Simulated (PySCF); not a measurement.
One formula, C7H15B, several structures.

PySCF, wB97X-D/def2-SVPD, density fitting, gas phase; each molecule at its own PBE0-D3(BJ)/def2-SVP geometry, one conformer. Singlet excitations by full TDDFT with frozen cores, triplets by Tamm–Dancoff TDDFT and ionisation energies by ΔSCF, from the lowest of the holes tried. 

Torsions of the conformers computed, which needn't be the lowest (atom-mapped SMILES):
- `[BH2:1][C:2]([CH3:3])([CH3:4])[CH2:5][CH2:6][CH:7]=[CH2:8]`: B1–C2–C5–C6 66°, C2–C5–C6–C7 -175°, C5–C6–C7–C8 -119°
- `[CH3:1][C:2]([CH3:3])([CH3:4])[BH:5][CH:6]1[CH2:7][CH2:8]1`: C1–C2–B5–C6 6°, C2–B5–C6–C7 141°
- `[BH2:1][CH2:2]/[C:3]([CH3:4])=[C:5](\[CH3:6])[CH2:7][CH3:8]`: B1–C2–C3–C4 103°, C3–C5–C7–C8 -99°
- `[CH2:1]=[C:2]([CH3:3])[CH2:4][CH2:5][B:6]([CH3:7])[CH3:8]`: C1–C2–C4–C5 120°, C2–C4–C5–B6 76°, C4–C5–B6–C7 -147°
- `[CH3:1][B:2]([CH3:3])[CH2:4][CH:5]=[C:6]([CH3:7])[CH3:8]`: C1–B2–C4–C5 -179°, B2–C4–C5–C6 98°
- `[CH2:1]=[CH:2][CH2:3][B:4]([CH3:5])[CH2:6][CH2:7][CH3:8]`: C1–C2–C3–B4 -107°, C2–C3–B4–C5 -174°, C3–B4–C6–C7 177°, B4–C6–C7–C8 179°
- `[CH3:1][CH2:2][CH2:3][BH:4][CH:5]1[CH2:6][CH2:7][CH2:8]1`: C1–C2–C3–B4 -69°, C2–C3–B4–C5 160°, C3–B4–C5–C6 131°

The conformers of `CC[C@@H]1CBC[C@H]1C`, `CCB1CCCCC1`, `C[C@@H]1BCCC[C@@H]1C`, `C[C@@H]1BCCC[C@H]1C`, `BC1CCCCCC1` and `CC[C@@H]1CBC[C@@H]1C` aren't listed.

Reference: `BC(C)(C)CCC=C`, with HOMO energy -9.25 eV, LUMO energy 0.66 eV, lowest singlet excitation 5.53 eV, lowest triplet excitation 4.49 eV, mean polarisability 101.6 au and vertical ionisation energy 9.51 eV.

Changes against it:

```
            molecule  Δ electronic energy (kcal/mol)  Δ HOMO energy (eV)  Δ LUMO energy (eV)  Δ lowest singlet excitation (eV)  Δ lowest triplet excitation (eV)  Δ mean polarisability (au)  Δ vertical ionisation energy (eV)
          CCB1CCCCC1                           -47.3               -0.24               +0.98                             +0.53                             +1.14                        -7.0                              +0.10
C[C@@H]1BCCC[C@@H]1C                           -35.1               -0.33               +0.51                             +0.12                             +0.73                        -7.5                              +0.17
       C=C(C)CCB(C)C                           -29.3               +0.38               +0.96                             +0.89                             -0.08                        -1.1                              -0.47
 C[C@@H]1BCCC[C@H]1C                           -36.7               -0.34               +0.49                             +0.13                             +0.74                        -6.8                              +0.17
       CB(C)CC=C(C)C                           -32.7               +1.08               +1.04                             +0.03                             -0.22                        +0.2                              -1.26
         C=CCB(C)CCC                           -26.4               +0.38               +0.98                             +0.39                             -0.07                        -0.9                              -0.45
          BC1CCCCCC1                           -19.8               -0.65               +0.19                             +0.16                             +0.70                        -6.7                              +0.51
CC[C@@H]1CBC[C@@H]1C                           -34.1               -0.95               +0.57                             +0.45                             +1.00                        -7.0                              +0.83
     CC[C@@H]1CBCCC1                           -38.0               -0.50               +0.60                             +0.37                             +0.97                        -6.5                              +0.36
          CCCBC1CCC1                           -12.8               -0.44               +0.55                             +0.25                             +0.86                        -4.8                              +0.27
```

Rows whose labels were lost:

```
row  Δ electronic energy (kcal/mol)  Δ HOMO energy (eV)  Δ LUMO energy (eV)  Δ lowest singlet excitation (eV)  Δ lowest triplet excitation (eV)  Δ mean polarisability (au)  Δ vertical ionisation energy (eV)
  P                            -9.6               +0.54               +0.80                             +0.58                             -0.32                        -1.5                              -0.79
  Q                           -14.0               -0.31               +0.51                             +0.19                             +0.77                        -3.5                              +0.11
  R                           -35.8               -0.92               +0.60                             +0.47                             +1.02                        -6.2                              +0.78
```

**Question.** Which row belongs to which of `CC(C)(C)BC1CC1`, `CC[C@@H]1CBC[C@H]1C` and `BC/C(C)=C(\C)CC`?

**Answer.** P = `BC/C(C)=C(\C)CC`, Q = `CC(C)(C)BC1CC1` and R = `CC[C@@H]1CBC[C@H]1C`. P and Q are told apart most clearly by the lowest triplet excitation (-0.32 against +0.77 eV); P and R are told apart most clearly by the electronic energy (-9.6 against -35.8 kcal/mol); Q and R are told apart most clearly by the electronic energy (-14.0 against -35.8 kcal/mol); Q comes close to the labelled row of `CCCBC1CCC1` in every column; R comes close to the labelled row of `CC[C@@H]1CBC[C@@H]1C` in every column.

**Question.** Fit a straight line for the change of the lowest triplet excitation against that of the mean polarisability over the labelled rows, and test it on P, Q and R.

**Answer.** Over the 10 labelled rows the slope is -0.157 eV/au, the intercept -0.18 eV, r = -0.94 and the standard error 0.19 eV. P: predicted +0.06, computed -0.32 eV; Q: predicted +0.37, computed +0.77 eV; R: predicted +0.79, computed +1.02 eV. The mean miss is 0.33 eV, against 0.51 eV for guessing the labelled rows' mean: the line helps only a little.

Note: wB97X-D ran without an empirical dispersion term, which enters the total energy and its gradient alone.

Cost: 14 timed runs behind this (TDDFT wB97X-D/def2-SVPD; inputs of 23 atoms) took 3.5 to 19 min of wall time each (median 12 min), on one thread of various Arm Neoverse and Intel Xeon processors. The hosts were shared with other jobs.
